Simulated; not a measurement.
Zn(CN)2 (ZnC2N2), 5 atoms. Hardware: 4 threads of Arm Neoverse V1 on a shared host.

Correlated methods freeze 13 core orbitals.

(1) How many basis functions does each of these runs have, and roughly what does it cost? r2SCAN-D4/def2-TZVP, charge 1 doublet at the geometry of the charge 0 singlet, energy, from earlier orbitals; PBE-D4/def2-TZVP, charge 1 doublet at the geometry of the charge 0 singlet, energy, from earlier orbitals; PBE-QIDH/def2-TZVP, charge 0 singlet, energy, from earlier orbitals; PBE0-D4/def2-TZVP, charge 0 triplet at the geometry of the charge 0 singlet, energy; r2SCAN0-D4/def2-TZVP, charge 0 singlet, energy, from earlier orbitals; PBE0-D4/def2-SVP, charge 0 singlet, energy with a search over starts; PBE0-D4/def2-SVP, charge 0 singlet, relaxation, 4 steps; PBE-D4/def2-TZVP, charge 0 triplet at the geometry of the charge 0 singlet, energy, from earlier orbitals; PBE0-D4/def2-SVP, charge 1 doublet at the geometry of the charge 0 singlet, energy with a search over starts; HSE06-D4/def2-TZVP, charge 0 singlet, energy, from earlier orbitals; PBE0-D4/def2-TZVP, charge 0 singlet, energy, from earlier orbitals; r2SCANh-D4/def2-TZVP, charge 0 singlet, energy, from earlier orbitals.

Answers

(1) Other jobs shared the machine, so times can vary by a factor of up to 3. A dash marks memory too small to be measured apart from the calling script's.

```
                                                                                                         run  functions  fitting or Cholesky vectors  wall time  peak host memory (GiB)
                                        PBE0-D4/def2-SVP, charge 0 singlet, energy with a search over starts         87                          872      1.6 s                       –
                                          PBE0-D4/def2-TZVP, charge 0 singlet, energy, from earlier orbitals        172                         1211      1.6 s                       –
                                         HSE06-D4/def2-TZVP, charge 0 singlet, energy, from earlier orbitals        172                         1211      1.8 s                       –
                                         PBE-QIDH/def2-TZVP, charge 0 singlet, energy, from earlier orbitals        172                         1199        3 s                       –
                                       r2SCANh-D4/def2-TZVP, charge 0 singlet, energy, from earlier orbitals        172                         1145      3.1 s                       –
                                       r2SCAN0-D4/def2-TZVP, charge 0 singlet, energy, from earlier orbitals        172                         1211      3.2 s                       –
                                                     PBE0-D4/def2-SVP, charge 0 singlet, relaxation, 4 steps         87                          955      5.5 s                       –
   PBE-D4/def2-TZVP, charge 1 doublet at the geometry of the charge 0 singlet, energy, from earlier orbitals        172                         1130      7.5 s                       –
   PBE-D4/def2-TZVP, charge 0 triplet at the geometry of the charge 0 singlet, energy, from earlier orbitals        172                         1130       23 s                       –
r2SCAN-D4/def2-TZVP, charge 1 doublet at the geometry of the charge 0 singlet, energy, from earlier orbitals        172                         1130       24 s                       –
                         PBE0-D4/def2-TZVP, charge 0 triplet at the geometry of the charge 0 singlet, energy        172                         1211       38 s                    0.77
PBE0-D4/def2-SVP, charge 1 doublet at the geometry of the charge 0 singlet, energy with a search over starts         87                          872       51 s                       –
```
